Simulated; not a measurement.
Rg0.875+, configuration [Hg] 5f14 6p5.125 6d10 7s1 (fractional occupations, a model configuration).

Method: scalar-relativistic Kohn-Sham, PBEsol, spin-unpolarised, spherical densities, point nucleus; computed with a radial shooting solver on a logarithmic mesh with Libxc functionals.

Energy parts (hartree):
part                        energy
total                  -45911.7167
kinetic                 61382.7367
electron-nucleus      -122966.0274
Hartree                 16333.9459
exchange-correlation     -662.3719

Orbitals (lengths in bohr, moments of r in powers of bohr; <r^-3> diverges for s and p1/2; r(max) is where P^2 peaks):
orbital,occ.,eigenvalue (hartree),<r^-3>,<r>,r(max),<r^2>
1s,2,-6942.045,-,0.009895,0.005328,0.0001431
2s,2,-1407.533,-,0.04163,0.03466,0.002087
2p,6,-1055.914,111500,0.04206,0.03225,0.002182
3s,2,-376.0702,-,0.1088,0.1004,0.01361
3p,6,-282.3676,29230,0.1187,0.1093,0.01640
3d,10,-226.1030,2590,0.1095,0.09051,0.01400
4s,2,-106.8986,-,0.2323,0.2229,0.06094
4p,6,-76.66177,8449,0.2613,0.2500,0.07751
4d,10,-55.25412,705.1,0.2698,0.2527,0.08362
4f,14,-35.21683,165.4,0.2564,0.2131,0.07581
5s,2,-27.59938,-,0.4594,0.4448,0.2360
5p,6,-17.58811,2397,0.5332,0.5109,0.3189
5d,10,-9.83474,175.7,0.6027,0.5626,0.4113
6s,2,-5.09612,-,0.9438,0.8859,0.9922
5f,14,-2.73554,29.38,0.7285,0.6258,0.6181
6p,5.125,-2.45070,467.8,1.190,1.082,1.587
7s,1,-0.60249,-,2.384,2.072,6.396
6d,10,-0.57320,18.82,1.747,1.421,3.543

The highest occupied level is 6d at -15.598 eV. Summed over all electrons, <r^2> = 69.86 bohr^2, which gives a Langevin (diamagnetic) susceptibility term of -55.3 x 10^-6 cm^3/mol. The density falls to 0.001 e/bohr^3 at r = 4.05 bohr.

The run behind this needed 0.31 s on one thread (processor not recorded).
